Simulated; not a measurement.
Program: an electronic-structure code.

input.yaml

```yaml
crystal:
  lattice:
    - [8.591347, 0.0, 0.0]
    - [0.0, 8.591347, 0.0]
    - [0.0, 0.0, 17.05]
  atoms:
    - { symbol: Al, position: [0.0, 0.0, 0.058651] }
    - { symbol: Al, position: [0.3333333, 0.0, 0.058651] }
    - { symbol: Al, position: [0.6666667, 0.0, 0.058651] }
    - { symbol: Al, position: [0.0, 0.3333333, 0.058651] }
    - { symbol: Al, position: [0.3333333, 0.3333333, 0.058651] }
    - { symbol: Al, position: [0.6666667, 0.3333333, 0.058651] }
    - { symbol: Al, position: [0.0, 0.6666667, 0.058651] }
    - { symbol: Al, position: [0.3333333, 0.6666667, 0.058651] }
    - { symbol: Al, position: [0.6666667, 0.6666667, 0.058651] }
    - { symbol: Al, position: [0.16691829, 0.17723132, 0.16634485] }
    - { symbol: Al, position: [0.4799742, 0.15796558, 0.17081665] }
    - { symbol: Al, position: [0.81165616, 0.16551729, 0.16125271] }
    - { symbol: Al, position: [0.15202981, 0.50251752, 0.1605996] }
    - { symbol: Al, position: [0.45882573, 0.49964458, 0.1686532] }
    - { symbol: Al, position: [0.80041326, 0.50460058, 0.16828424] }
    - { symbol: Al, position: [0.18672928, 0.82310118, 0.1675281] }
    - { symbol: Al, position: [0.48629643, 0.854651, 0.17264398] }
    - { symbol: Al, position: [0.80021037, 0.84729706, 0.16067852] }
    - { symbol: Al, position: [-0.11772849, -0.03556656, 0.34577415] }
    - { symbol: Al, position: [0.19951555, -0.09526832, 0.32446051] }
    - { symbol: Al, position: [0.57421888, -0.09982877, 0.31973755] }
    - { symbol: Al, position: [0.11234169, 0.20454325, 0.32445922] }
    - { symbol: Al, position: [0.38209748, 0.3152468, 0.33647967] }
    - { symbol: Al, position: [0.71813827, 0.22343011, 0.31331019] }
    - { symbol: Al, position: [-0.02966191, 0.70741104, 0.26158528] }
    - { symbol: Al, position: [0.37624366, 0.65641931, 0.36647883] }
    - { symbol: Al, position: [0.64782337, 0.5246783, 0.33669741] }
    - { symbol: O, position: [0.51204791, 0.13217028, 0.30822523] }
basis:
  ecutwfc: 420.0
kpoints:
  mp_grid: { grid: [1, 1, 1] }
hamiltonian:
  xc: pbe
scf:
  occupations: { method: fermi_dirac, width: 0.1 }
  lower_state_search: "off"
  max_iter: 87
md:
  timestep: 1
  n_steps: 25
  ensemble: NVE
  temperature: 1400.0
  initial_velocities: maxwell_boltzmann
  seed: 290474
  nose_hoover: { tau: 50.0, chain_length: 1 }
  constraints: [{ sites: [0, 1, 2, 3, 4, 5, 6, 7, 8] }]
```

Command:

```bash
$ dft run input.yaml --threads 1 --pin off --max-ram 3072MiB --backend cpu --events-out ev --progress --plain --runs-dir out
```

Problem. What does the program answer?

Solution. The program refused the input.

```
Error: YAML parse error: error: line 48 column 13: unknown variant `NVE`, expected one of nve, nve_milne, nvt_langevin, nvt_nose_hoover, npt_langevin
  --> <input>:48:13
   |
46 |   timestep: 1
47 |   n_steps: 25
48 |   ensemble: NVE
   |             ^ unknown variant `NVE`, expected one of nve, nve_milne, nvt_langevin, nvt_nose_hoover, npt_langevin
49 |   temperature: 1400.0
50 |   initial_velocities: maxwell_boltzmann
```

Time and hardware: the PBE dynamics run behind this (28 atoms in its input) lasted 0.03 s of wall time on one thread of AMD EPYC 9B14 (Zen 4). The host was shared, so the time is rough. The program was a development build.
